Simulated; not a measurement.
Values are calculated unless marked as measured or tabulated.
Ac I, configuration [Rn] 6d1 7s2.

Code: a radial shooting solver on a logarithmic mesh with Libxc functionals. Model: scalar-relativistic Kohn-Sham, LDA (Slater exchange, Perdew-Wang correlation), spin-polarised, spherical densities, point nucleus; open shells are filled with parallel spins first (spin-orbit coupling, left out, can overturn this in heavy ions).

Energy parts (eV):
| part | energy |
|---|---|
| total | -699082.71 |
| kinetic | 812075.41 |
| electron-nucleus | -1761591.34 |
| Hartree | 262184.00 |
| exchange-correlation | -11750.78 |

Orbitals (lengths in bohr, moments of r in powers of bohr; r(90%) holds 90 % of the orbital's charge):
| orbital | occ. | eigenvalue (eV) | r(90%) |
|---|---|---|---|
| 1s down | 1 | -107044.0 | 0.0264 |
| 1s up | 1 | -107044.0 | 0.0264 |
| 2s up | 1 | -19762.33 | 0.0939 |
| 2s down | 1 | -19762.32 | 0.0939 |
| 2p up | 3 | -16594.04 | 0.0910 |
| 2p down | 3 | -16594.04 | 0.0910 |
| 3s up | 1 | -4927.700 | 0.228 |
| 3s down | 1 | -4927.695 | 0.228 |
| 3p up | 3 | -4040.978 | 0.238 |
| 3p down | 3 | -4040.973 | 0.238 |
| 3d up | 5 | -3233.113 | 0.223 |
| 3d down | 5 | -3233.105 | 0.223 |
| 4s up | 1 | -1223.493 | 0.483 |
| 4s down | 1 | -1223.484 | 0.483 |
| 4p up | 3 | -933.5532 | 0.524 |
| 4p down | 3 | -933.5442 | 0.524 |
| 4d up | 5 | -628.9641 | 0.559 |
| 4d down | 5 | -628.9537 | 0.559 |
| 4f up | 7 | -301.0284 | 0.590 |
| 4f down | 7 | -301.0172 | 0.590 |
| 5s up | 1 | -262.8561 | 1.01 |
| 5s down | 1 | -262.8268 | 1.01 |
| 5p up | 3 | -175.0899 | 1.15 |
| 5p down | 3 | -175.0611 | 1.15 |
| 5d up | 5 | -80.1676 | 1.41 |
| 5d down | 5 | -80.1354 | 1.40 |
| 6s up | 1 | -40.8746 | 2.27 |
| 6s down | 1 | -40.7277 | 2.27 |
| 6p up | 3 | -20.3529 | 2.86 |
| 6p down | 3 | -20.0918 | 2.85 |
| 7s up | 1 | -4.2254 | 6.22 |
| 7s down | 1 | -3.9053 | 6.35 |
| 6d up | 1 | -2.5308 | 5.50 |
| 6d down | 0 | -2.1677 | 5.68 |

The highest occupied level is 6d up at -2.531 eV. Spin moment in Bohr magnetons: 1.

Timing: the run behind this took 5.7 s of wall time on one thread (processor not recorded).
